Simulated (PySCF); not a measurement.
HCl2Ga (SMILES [Cl][GaH][Cl]), singlet, at a GFN2-xTB geometry (such geometries of metal compounds can be far from the true shape); HF/6-31G, IEF-PCM(water) (PySCF).

This input is right and runs as meant.

PySCF was given this input:
```python
from pyscf import gto, scf, solvent

mol = gto.M(
    atom='''
Ga   -0.330807   -0.381777    0.118135
H    -1.321233   -1.524808    0.471828
Cl    1.577912   -0.347839    0.949555
Cl   -0.896957    1.133716   -1.192733
''',
    basis='6-31g',
    charge=0,
    spin=0,
    verbose=4,
)

mf = scf.RHF(mol)
mf = mf.PCM()
mf.with_solvent.method = 'IEF-PCM'
mf.with_solvent.eps = 78.3553
mf.kernel()
```

It converges to -2842.54354 Eh.

Edit:
```diff
 mf.with_solvent.method = 'IEF-PCM'
-mf.with_solvent.eps = 78.3553
+mf.with_solvent.eps = 1.78
 mf.kernel()
```

Task: Predict the outcome of the edited job.

Result: The optical dielectric constant of water was typed for the static one. The run ends without an error, but with the wrong result: -2842.53308 Eh against -2842.54354 Eh for the correct input (6.56 kcal/mol).

Edit:
```diff
 mf = mf.PCM()
-mf.with_solvent.method = 'IEF-PCM'
+mf.with_solvent.method = 'IEFPCM-SMD'
 mf.with_solvent.eps = 78.3553
```

Task: Predict the outcome of the edited job.

Result: The model's name is misspelt. The program stops before any SCF cycle: `RuntimeError: Unknown implicit solvent model: IEFPCM-SMD`.
